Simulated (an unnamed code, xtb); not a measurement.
# C3H6BrGeN: 5 structures ranked

5 gas-phase structures of C3H6BrGeN, from a drawn sample of its isomers (lower ones may exist). Each was relaxed with GFN2-xTB; where two conformers were screened, the lower at r2SCAN-D4/def2-SVP is listed:

A. `C#[C][Ge@]([CH3])([NH2])[Br]`, a singlet
B. `C#C[CH2][Ge@H]([NH2])[Br]`, a singlet
C. `[NH2][Ge@H]([Br])[C]1=CC1`, a singlet
D. `[NH2][Ge@H]([Br])[CH]1C=C1`, a singlet
E. `CC#[C][Ge@H]([NH2])[Br]`, a singlet

Make a reasoned guess at their ranking by r2SCAN-D4/def2-SVP single-point energy.

Calculated order at r2SCAN-D4/def2-SVP: A (0.0), E (2.9), B (10.4), C (23.7), D (25.2) kcal/mol.

Energies above the lowest of each column, in kcal/mol; the last columns are at PBE-D3(BJ)/def2-SVP geometries and were run for some of them only (a dash: not run or not comparable):

```tsv
structure	GFN2-xTB	HF/STO-3G	r2SCAN-D4/def2-SVP	PBE-D3(BJ)/def2-SVP	CCSD(T)/def2-SVP + ΔMP2/def2-TZVPP
A	11.4	0.0	0.0	0.0	0.0
E	0.0	2.8	2.9	2.4	7.0
B	7.5	19.7	10.4	6.5	12.4
C	23.0	35.5	23.7	–	–
D	26.4	46.1	25.2	–	–
```

CCSD(T)/def2-SVP + ΔMP2/def2-TZVPP puts A lowest of those it was run on; GFN2-xTB picks E. Flexible structures stand in one conformer each, not always the lowest. Frequencies (GFN2-xTB) were run for A, B, E alone. ΔMP2 is the change of the MP2 energy from the smaller to the larger basis.

Over these structures GFN2-xTB departs from r2SCAN-D4/def2-SVP by 4.1 kcal/mol on average once a common shift is removed. The r2SCAN-D4/def2-SVP energy: about 1.6 s on a shared host (unnamed code).

Hardware used for the timed runs behind this: 4 threads of Arm Neoverse V2. The machines were shared with other jobs. The unnamed code was a development build.
